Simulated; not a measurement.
The numbers below are computed, except where a source is named.
Question: These are the eigenvalues of the occupied orbitals of an atom or ion with whole-number occupations (hartree). Code: a radial shooting solver on a logarithmic mesh with Libxc functionals. Model: non-relativistic Kohn-Sham, LB94 model potential, spin-polarised, spherical densities, point nucleus.

1s up: -4134.391
1s down: -4134.390
2s up: -729.2152
2s down: -729.2141
2p up: -707.2780
2p down: -707.2738
3s up: -190.6716
3s down: -190.6460
3p up: -179.7261
3p down: -179.7035
3d up: -159.1915
3d down: -159.1783
4s up: -52.93914
4s down: -52.92635
4p up: -47.76860
4p down: -47.75457
4d up: -38.08613
4d down: -38.06852
4f up: -24.59936
4f down: -24.57319
5s up: -14.99892
5s down: -14.94725
5p up: -12.92282
5p down: -12.86834
5d up: -9.24212
5d down: -9.18248
6s up: -5.41112
6s down: -5.30741
5f up: -4.85922
6p up: -4.71646

Which element is it, and in what charge state? The configuration may be excited. Open shells, if any, are filled with parallel spins first.

Answer: Z = 97, berkelium, charge +8: Bk8+ in [Hg] 5f6 6p3. The list shows which subshells hold electrons but not how many an open one holds; the 1s level, -4134.4 hartree, gives Z - s = 90.9 by -(Z - s)^2/2, which with screening narrows Z to a few neighbours, and the depths of the outer levels then fix element, charge and occupations together.

Timing: the calculation behind this took 0.33 s of wall time on one thread (processor not recorded).
